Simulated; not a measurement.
A relaxation, step by step

CH9NSi2, singlet, PBE0-D4/def2-TZVP. Settings:

```yaml
hamiltonian: {xc: pbe0, dispersion: d4}
relax: {f_tol: 0.005, max_steps: 200}
```

Start, a step off a saddle point along its unstable mode:

```xyz
13
angstrom
Si -0.2880 -0.9675 0.4786
H 0.4114 0.6893 -1.3875
N -0.0501 0.5552 0.8213
C -0.0497 1.5440 1.8181
H 0.3138 0.8105 -0.7673
H -0.6910 -1.8907 1.5783
Si 0.0791 -1.4017 -1.8228
H 0.9461 2.0005 1.9021
H -0.7344 2.3594 1.5479
H -0.3383 1.1590 2.7989
H -0.1870 -2.8446 -1.9328
H -0.9097 -0.7665 -2.7536
H 1.4982 -1.2467 -2.2811
```

| step | energy less the last (meV) | largest force component (eV/Å) |
| --- | --- | --- |
| 1 | 1221.6 | 7.237 |
| 2 | 523.2 | 1.338 |
| 3 | 311.2 | 0.669 |
| 4 | 170.1 | 0.582 |
| 5 | 90.7 | 0.167 |
| 6 | 46.1 | 0.116 |
| 7 | 15.1 | 0.080 |
| 8 | 4.9 | 0.101 |
| 9 (rejected trial) | 65.7 | 0.867 |
| 10 | 2.6 | 0.026 |
| 11 | 1.3 | 0.062 |
| 12 | 0.5 | 0.093 |
| 13 | 0.3 | 0.068 |
| 14 | 0.1 | 0.019 |
| 15 | 0.0 | 0.005 |
| 16 | 0.0 | 0.004 |
| 17 | 0.0 | 0.003 |

Step 5, positions (Å) and forces (eV/Å):

```tsv
atom	x	y	z	Fx	Fy	Fz
Si1	-0.294	-0.964	0.511	-0.015	0.050	0.121
H2	0.612	1.159	-1.936	0.008	0.094	0.052
N3	-0.069	0.548	0.910	0.017	-0.006	-0.088
C4	-0.079	1.518	1.942	-0.017	-0.058	0.015
H5	0.457	1.109	-1.196	0.060	0.137	-0.167
H6	-0.702	-2.048	1.463	-0.002	-0.031	-0.022
Si7	0.026	-1.578	-1.728	-0.008	-0.058	-0.017
H8	0.912	1.980	2.032	0.004	-0.018	0.004
H9	-0.763	2.336	1.682	-0.011	-0.017	0.001
H10	-0.366	1.141	2.932	-0.006	-0.022	0.011
H11	-0.242	-3.037	-1.848	-0.012	-0.018	0.043
H12	-0.916	-0.848	-2.613	-0.014	-0.026	0.022
H13	1.423	-1.315	-2.152	-0.006	-0.027	0.024
```

Last step (17):

```xyz
13
angstrom
Si -0.3167 -1.0120 0.5460
H 0.7999 1.9298 -2.1221
N -0.0448 0.5353 0.7954
C -0.0899 1.4161 1.9138
H 0.6162 1.6637 -1.4449
H -0.7360 -1.9966 1.5983
Si -0.0306 -1.7757 -1.6361
H 0.8884 1.8916 2.0540
H -0.7946 2.2331 1.7169
H -0.3758 0.9484 2.8664
H -0.3105 -3.2360 -1.6769
H -0.9721 -1.0686 -2.5398
H 1.3670 -1.5292 -2.0708
```

The run took about 3.5 min on 4 CPU threads of an Intel Xeon (shared host).
